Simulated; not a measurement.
Results of a calculation; reference values are marked as such.
Species: Rf0.75+. Configuration: [Rn] 5f14 7s2 6d(up 1, down 0.25) (fractional occupations, a model configuration).

Code: a radial shooting solver on a logarithmic mesh with Libxc functionals. Model: scalar-relativistic Kohn-Sham, SCAN, spin-polarised, spherical densities, finite nucleus; meta-GGA in the generalised Kohn-Sham scheme; Fermi nuclear charge, rms radius 5.95 fm (estimated from 0.836 A^(1/3) + 0.57 fm).

Energy parts (hartree):
part                       energy
total                 -38466.4425
kinetic                48114.7094
electron-nucleus      -99997.7609
Hartree                14010.3281
exchange-correlation    -593.7191

Orbitals (lengths in bohr, moments of r in powers of bohr):
orbital  occ.  eigenvalue (hartree)      <r^2>
1s up       1             -5799.345  0.0001811
1s down     1             -5799.345  0.0001811
2s up       1             -1141.358   0.002658
2s down     1             -1141.358   0.002658
2p up       3             -899.1822   0.002576
2p down     3             -899.1819   0.002576
3s up       1             -299.9235    0.01711
3s down     1             -299.9235    0.01711
3p up       3             -234.3043    0.01948
3p down     3             -234.3043    0.01948
3d up       5             -187.8418    0.01647
3d down     5             -187.8417    0.01647
4s up       1             -82.24797    0.07709
4s down     1             -82.24758    0.07709
4p up       3             -60.89045    0.09365
4p down     3             -60.89017    0.09365
4d up       5             -43.09747     0.1012
4d down     5             -43.09712     0.1012
4f up       7             -25.62633    0.09414
4f down     7             -25.62600    0.09414
5s up       1             -19.67236     0.3093
5s down     1             -19.67107     0.3094
5p up       3             -12.76991     0.4026
5p down     3             -12.76905     0.4027
5d up       5              -6.53779     0.5345
5d down     5              -6.53720     0.5344
5f up       7              -0.87054      1.069
5f down     7              -0.86764      1.061
6s up       1              -3.03833      1.481
6s down     1              -3.03336      1.477
6p up       3              -1.46531      2.447
6p down     3              -1.45339      2.421
6d up       1              -0.28969      7.060
6d down  0.25              -0.26557      7.062
7s up       1              -0.41362      10.35
7s down     1              -0.39212      10.82

The highest occupied level is 6d down at -7.227 eV. The density falls to 0.001 e/bohr^3 at r = 4.63 bohr. The electron density at the nucleus is 1.95e+07 e/bohr^3 (large components only). The spin density at the nucleus is 25.66 e/bohr^3 (1s 0.04, 2s -0.15, 3s 0.15, 4s 0.89, 5s 0.48, 6s -16.06, 7s 40.31). Spin moment in Bohr magnetons: 0.75.

Time and hardware: the run behind this took 2.9 s of wall time on one thread (processor not recorded).
